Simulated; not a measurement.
Isoelectronic series with 66 electrons, each ion in its NIST ground configuration. Method: Dirac Kohn-Sham, PBE, spin-unpolarised, spherical densities, point nucleus; open shells fill j = l - 1/2 first; computed with a radial shooting solver on a logarithmic mesh with Libxc functionals. Total energies (hartree) and orbital eigenvalues (hartree):

| ion | configuration | E (hartree) | 5p3/2 | 5p1/2 | 5s1/2 |
|---|---|---|---|---|---|
| U26+ | [Kr] 4d10 4f14 5s2 5p4 | -27811.5625 | -28.20704 | -30.73401 | -33.15748 |
| Np27+ | [Kr] 4d10 4f14 5s2 5p4 | -28582.0750 | -29.89209 | -32.62235 | -35.12617 |
| Pu28+ | [Kr] 4d10 4f14 5s2 5p4 | -29366.9158 | -31.62112 | -34.56724 | -37.15247 |
| Am29+ | [Kr] 4d10 4f14 5s2 5p4 | -30166.3619 | -33.39414 | -36.56937 | -39.23711 |
| Cm30+ | [Kr] 4d10 4f14 5s2 5p4 | -30980.7066 | -35.21116 | -38.62945 | -41.38088 |
| Bk31+ | [Kr] 4d10 4f14 5s2 5p4 | -31810.2604 | -37.07221 | -40.74826 | -43.58458 |
| Cf32+ | [Kr] 4d10 4f14 5s2 5p4 | -32655.3529 | -38.97732 | -42.92663 | -45.84911 |
| Es33+ | [Kr] 4d10 4f14 5s2 5p4 | -33516.3341 | -40.92651 | -45.16544 | -48.17540 |
| Fm34+ | [Kr] 4d10 4f14 5s2 5p4 | -34393.5764 | -42.91984 | -47.46563 | -50.56445 |
| Md35+ | [Kr] 4d10 4f14 5s2 5p4 | -35287.4766 | -44.95734 | -49.82820 | -53.01735 |
| No36+ | [Kr] 4d10 4f14 5s2 5p4 | -36198.4582 | -47.03908 | -52.25422 | -55.53522 |
| Lr37+ | [Kr] 4d10 4f14 5s2 5p4 | -37126.9742 | -49.16508 | -54.74484 | -58.11928 |

Run times: 12 timed runs behind this took 0.15 to 0.16 s of wall time each (median 0.15 s), on one thread (processor not recorded).
